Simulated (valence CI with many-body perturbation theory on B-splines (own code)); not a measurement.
Results of a calculation; reference values are marked as such.
A CI+MBPT run for Th8+

Method: valence CI with perturbative core correlation (CI+MBPT): four valence electrons over a frozen Dirac-Fock core [Xe] 4f14 5d10, radial functions for each j: 5 s, 5 p, 5 d, 5 f, 2 g, with the one-electron correlation potential Σ1 (screened to all orders), the two-electron term Σ2, the three-electron term Σ3, Breit, model QED; selected single and double excitations, second order for the rest, scaled by the run's own slope (own B-spline code, finite nucleus).

Command, and the settings that its task file holds:

```sh
python run_cv.py task.json out
```

```
atom Th  Z=90  mass_number=232  rms_radius_fm=5.7848
core [Xe] 4f14 5d10
valence 6s2 6p2
avg = 1
basis = S
breit = 1
cap = 10000
capref = 1200
cscale = 1
de = 0.0
dress = 0
eps = 2e-08
extrap = 1
h = 0.27
hh = 1
l2 = 3
lcore = 1
maxit = 60
n2 = 5
natural = 1
nlev = 21
nno = [2, 2, 3, 3, 2]
nroot = 26
nsp = [3, 3, 2, 2, 0]
pt2 = 1
qed = 1
rpa = 1
s1 = 1
s2 = 1
s3 = 1
screen = 1
tol = 2e-05
whole = 1
```

It took 69 s on 1 thread of Arm Neoverse N1 (shared host).

Log. The first blocks belong to the next ion, which gives the ionisation energy. Fields: 2J, parity (1 odd), roots, reference size, generating configurations, candidates as configurations/state functions, variational space P, stored matrix elements, Davidson steps; e2 is the range of second-order energies in hartree. The first line gives the box (bohr), its intervals, the orbitals and the steps of their self-consistent field. Window is the range of levels sought, series limit the energy at which the first omitted orbital would enter, core excitation an estimate of the first excitation out of the core, left out the lowest levels not solved, and shifts from estimates the range by which levels moved from their first estimate, all in cm⁻¹.

```
rmax 12.7 intervals 62 orbitals 39 references ['6s2 6p2', '5f 6s2 6p', '6s 6p3', '6s2 6p 6d', '5f2 6s2'] scf 7 t 3.1
2J=1 par=1 roots 2 ref 28 generators 10 cand 2092/3152 P 691/999 nnz 0 it 0
2J=1 par=1 roots 2 ref 28 generators 29 cand 2480/3813 P 1365/2020 nnz 0 it 6
   second order: generators 58 cand 2461/3801 e2 -0.00001 -0.00001
reference levels 429, estimated 75, window 287049 1/cm; series limit 577688, core excitation 583147
2J=0 par=0 roots 3 ref 17 generators 18 cand 6128/11937 P 1790/2913 nnz 6.5e+05 it 5
2J=0 par=0 roots 3 ref 17 generators 38 cand 10898/23738 P 3834/6728 nnz 2.4e+06 it 5
   second order: generators 96 cand 18520/42274 e2 -0.00008 -0.00003
2J=2 par=0 roots 3 ref 33 generators 15 cand 7341/40685 P 1041/3542 nnz 1.5e+06 it 5
2J=2 par=0 roots 3 ref 33 generators 49 cand 14312/83160 P 2571/9991 nnz 8.2e+06 it 6
   second order: generators 105 cand 21189/126692 e2 -0.00022 -0.00010
2J=4 par=0 roots 6 ref 46 generators 31 cand 8858/68869 P 1042/3563 nnz 1.4e+06 it 5
2J=4 par=0 roots 6 ref 46 generators 77 cand 16610/133602 P 2255/9997 nnz 9.3e+06 it 8
   second order: generators 174 cand 25357/211936 e2 -0.00076 -0.00025
2J=6 par=0 roots 5 ref 35 generators 27 cand 8501/77465 P 860/3538 nnz 1.6e+06 it 5
2J=6 par=0 roots 5 ref 35 generators 66 cand 15713/150169 P 1876/9999 nnz 1e+07 it 7
   second order: generators 140 cand 22324/215933 e2 -0.00064 -0.00036
2J=8 par=0 roots 4 ref 25 generators 23 cand 8854/79133 P 909/3524 nnz 1.5e+06 it 5
2J=8 par=0 roots 4 ref 25 generators 54 cand 13466/121988 P 1964/9995 nnz 9.9e+06 it 7
   second order: generators 123 cand 22118/210418 e2 -0.00048 -0.00032
2J=4 par=1 roots 4 ref 54 generators 20 cand 5836/37054 P 1058/3567 nnz 1.6e+06 it 6
2J=4 par=1 roots 4 ref 54 generators 46 cand 12433/91310 P 2414/9990 nnz 8.9e+06 it 9
   second order: generators 95 cand 18318/141950 e2 -0.00034 -0.00011
2J=2 par=1 roots 2 ref 40 generators 14 cand 5409/25260 P 1263/3552 nnz 1.4e+06 it 5
2J=2 par=1 roots 2 ref 40 generators 41 cand 11962/61584 P 2953/9997 nnz 7.5e+06 it 6
   second order: generators 84 cand 16089/88217 e2 -0.00016 -0.00008
2J=10 par=0 roots 2 ref 10 generators 15 cand 7321/63251 P 725/3510 nnz 2e+06 it 5
2J=10 par=0 roots 2 ref 10 generators 31 cand 10658/94236 P 1729/9999 nnz 1.1e+07 it 6
   second order: generators 67 cand 17441/155421 e2 -0.00025 -0.00018
2J=6 par=1 roots 2 ref 53 generators 15 cand 5175/37576 P 1000/3559 nnz 1.5e+06 it 5
2J=6 par=1 roots 2 ref 53 generators 34 cand 10990/92323 P 2270/9998 nnz 9e+06 it 8
   second order: generators 71 cand 14798/132660 e2 -0.00036 -0.00020
2J=0 par=1 roots 1 ref 14 generators 9 cand 4030/6748 P 1920/3083 nnz 8.1e+05 it 4
2J=0 par=1 roots 1 ref 14 generators 23 cand 8320/17507 P 2669/4430 nnz 1.4e+06 it 5
   second order: generators 43 cand 13191/28713 e2 -0.00004 -0.00004
left out: unestimated 409194, estimated 318296, shifts from estimates -13 to 74
operators 13.8
```

The Davidson iterations converged. The settings are bad on purpose, so the numbers may not be properties of the ion.

No measured spectrum was set against this ion. As an estimate, levels hold to about 250 cm⁻¹ or 0.2 % of their energy and the worst to 1 %, as in measured heavy ions of charge 2 to 7; those with d or f electrons hold less well.

- Valence energy: -21.92548 hartree
- Ionisation energy: 117.53 eV (NIST: 118 ± 2.2 eV (theoretical))
- Reference configurations for the orbitals: 6s2 6p2, 5f 6s2 6p, 6s 6p3, 6s2 6p 6d, 5f2 6s2
- Radial orbitals: 39
- Box radius: 12.73 bohr
- Largest variational space: 9999
- Lowest levels: (6s^2 6p1/2^2) J=0 0.0, (6s^2 6p1/2 6p3/2) J=1 70810, (6s^2 6p1/2 6p3/2) J=2 77783, (6s^2 6p3/2^2) J=2 154310, (6s^2 6p3/2^2) J=0 173420, (5f5/2 6s^2 6p1/2) J=3 183920, (5f7/2 6s^2 6p1/2) J=3 192640, (5f5/2 6s^2 6p1/2) J=2 194030, (5f7/2 6s^2 6p1/2) J=4 195390, (6s 6p1/2^2 6p3/2) J=2 212290, (6s 6p1/2^2 6p3/2) J=1 238250, (5f5/2 6s^2 6p3/2) J=3 260870, (5f7/2 6s^2 6p3/2) J=4 265260, (5f5/2 6s^2 6p3/2) J=2 268860 cm⁻¹

Levels are named by their leading jj configuration (3d3/2^4 stands for four electrons in 3d with j = 3/2), which in mixed levels can hold well under half, so a name can repeat and another be missing.
